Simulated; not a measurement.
Consider the substitution at a C–Si bond: `C[SiH2]CF` + `C#CCO` → `C#CCOCF` + `C[SiH3]`.

Gas-phase electronic energies from the program, PBE0-D4/def2-TZVP geometries. CBS: MP2 limit from def2 TZ/QZ plus the TZ coupled-cluster correction, frozen cores. This one scheme is used for every species. Functionals use def2-TZVPP. B3LYP here is the variant with VWN-RPA as its local correlation; programs differ in this. Each species was taken in one conformer, which may not be the lowest.

`C[SiH2]CF`:

Cartesian coordinates in Å:
```
C -1.488 -0.038 -0.536
Si -0.133 -0.069 0.747
C 1.569 0.036 -0.080
F 1.651 1.183 -0.868
H -2.474 -0.051 -0.067
H -1.416 -0.902 -1.202
H -1.410 0.866 -1.144
H -0.277 1.071 1.693
H -0.151 -1.339 1.527
H 1.752 -0.830 -0.728
H 2.377 0.073 0.658
```

`C#CCO`:

Cartesian coordinates in Å:
```
C -0.244 -1.424 1.190
C -0.070 -0.404 0.582
C 0.114 0.818 -0.192
O 0.556 0.584 -1.511
H -0.388 -2.327 1.736
H -0.824 1.390 -0.179
H 0.877 1.440 0.281
H -0.019 -0.077 -1.906
```

`C#CCOCF`:

```xyz
11

C     0.321   -1.303   -1.952
C     0.365   -0.313   -1.275
C     0.409    0.886   -0.449
O     0.609    0.610    0.929
C    -0.412   -0.082    1.525
F    -1.541    0.707    1.635
H     0.288   -2.179   -2.557
H     1.252    1.512   -0.747
H    -0.507    1.469   -0.591
H    -0.080   -0.338    2.532
H    -0.703   -0.969    0.949
```

`C[SiH3]`:

Cartesian coordinates in Å:
```
C -0.337 -0.163 0.914
Si 0.302 0.146 -0.818
H 0.358 -0.788 1.477
H -1.304 -0.670 0.886
H -0.462 0.778 1.454
H 1.620 0.834 -0.777
H -0.646 1.000 -1.583
H 0.469 -1.137 -1.553
```

```
             level  ΔE (kJ/mol)  difference from CCSD(T)/CBS
            PBE-D4         13.7                         -0.5
         r2SCAN-D4         10.3                         -3.9
           PBE0-D4         13.2                         -1.0
          B3LYP-D4         11.6                         -2.6
           ωB97X-V          8.4                         -5.8
           ωB97M-V         12.7                         -1.5
            B2PLYP         10.7                         -3.5
               PBE         14.1                         -0.1
            r2SCAN         10.5                         -3.7
              PBE0         13.6                         -0.6
             B3LYP         12.2                         -2.0
     HF/def2-TZVPP          3.1                        -11.1
    MP2/def2-TZVPP         10.5                         -3.7
SCS-MP2/def2-TZVPP          8.4                         -5.8
   CCSD/def2-TZVPP          9.3                         -4.9
CCSD(T)/def2-TZVPP          8.4                         -5.8
     HF/def2-QZVPP          3.6                        -10.6
    MP2/def2-QZVPP         14.0                         -0.2
SCS-MP2/def2-QZVPP         12.0                         -2.2
      HF/CBS(def2)          3.6                        -10.6
     MP2/CBS(def2)         16.3                          2.1
    CCSD/CBS(def2)         15.1                          0.9
       CCSD(T)/CBS         14.2                            0
```

Largest T1 diagnostic among the species: 0.012.

In def2-TZVPP, CCSD(T) changes the Hartree–Fock value by +5.3 kJ/mol (the triples alone add −0.9 kJ/mol) and MP2 changes it by +7.4 kJ/mol.

CCSD(T)/CBS has its own doubt, a few kJ/mol and more with outer-core shells, so smaller differences from it don't rank the levels.

Wall times of runs on species here (8 to 11 atoms): PBE-D4/def2-TZVPP single point (4 runs), 0.75 to 3.5 s each; B3LYP-D4/def2-TZVPP single point (4 runs), 0.9 to 6.5 s each; r2SCAN-D4/def2-TZVPP single point (4 runs), 1.4 to 7 s each; wB97M-V/def2-TZVPP single point (4 runs), 2.7 to 18 s each; MP2/def2-QZVPP single point (2 runs), 27 to 37 s each; CCSD(T)/def2-TZVPP single point (4 runs), 3.9 s to 8.8 min each. They ran on 2 to 4 threads of Arm Neoverse V1 or Arm Neoverse V2. The hosts were shared, so the times are rough. The program was a development build.
